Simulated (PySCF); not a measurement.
Molecule: Sn(CF3)3(H), SMILES F[C](F)([SnH]([C](F)(F)F)[C](F)(F)F)F. Atoms near the plane z = 1.0 Å, at the PBE0/def2-SVP optimised geometry (x, y, z in Å): Sn1 (0.2, -1.4, 0.0), C2 (-0.6, -2.4, 1.8), F3 (-0.1, -3.7, 1.8), F4 (-1.9, -2.5, 1.8), C6 (-0.6, 0.7, 0.0), F7 (-1.9, 0.7, 0.0), F8 (-0.2, 1.4, 1.1), H14 (1.9, -1.4, 0.0).

Calculation: PBE0/def2-TZVP, def2 effective core potentials past Kr (PySCF 2.14.0). The core electrons that the potentials of Sn replace are not part of the density. Cells within 0.4 Å of a nucleus heavier than hydrogen are left out (blank, or x). The values are rescaled to run from 0 to 1.

```
|44444444444444444444444444444|
|44444444444444444444444444444|
|44444444444444444444444444444|
|44444444444444444444444444444|
|44444444444444444444444444444|
|44444444444555555444444444444|
|44444444445555555544444444444|
|44444444455579975554444444444|
|4444445555579x096554444444444|
|4444455555583xx67554444444444|
|4444455555587xx87554444444444|
|44445555555699996554444444444|
|44445555555567765544444444444|
|44444555555555555544444444444|
|44444555555555555544444444444|
|44444445555555555554444444444|
|44444444445555555555444444444|
|44444444455555555555554444444|
|44444444555555665555554444444|
|44444555555555666555555444444|
|44445555555555555555554444444|
|44445555555544555555544444444|
|44445566665544455555444444444|
|44445566665555555554444444444|
|44445556655555555544444444444|
|44445555555556555544444444444|
|44444555555556655544444444444|
|44444444555556665544444444444|
|44444444445556655544444444444|
```
Scale: ten equal steps from 0.000 (start of '0') to 1.00 (end of '9'), in the order '0123456789'; x runs from -4.00 to 4.00, y from -4.00 (bottom) to 4.00 (top).

Question: Which quantity is mapped?
A. log10 of the electron density
B. an orbital amplitude
C. Laplacian of the electron density
D. electrostatic potential

Answer: C, Laplacian of the electron density. In full: Laplacian of the electron density (e/bohr⁵).
